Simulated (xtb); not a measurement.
The xtb input:
```
$ xtb mol.xyz --gfn 2 --uhf 2 --etemp 10000 --json

# file mol.xyz
3

Si     0.86396504    -0.22610767     0.58191413
H      2.08188360    -0.47765862    -0.16155694
Cl    -0.83396437     0.21430388    -0.46972005
```

What does this run give for the total energy (a free energy at this electronic temperature), dipole moment, partial charges in atom order?


The total energy (a free energy at this electronic temperature) is -6.7340 Eh. The dipole moment comes out as 0.96 D. The partial charges in atom order comes out as Si1 0.22, H2 -0.01, Cl3 -0.21.
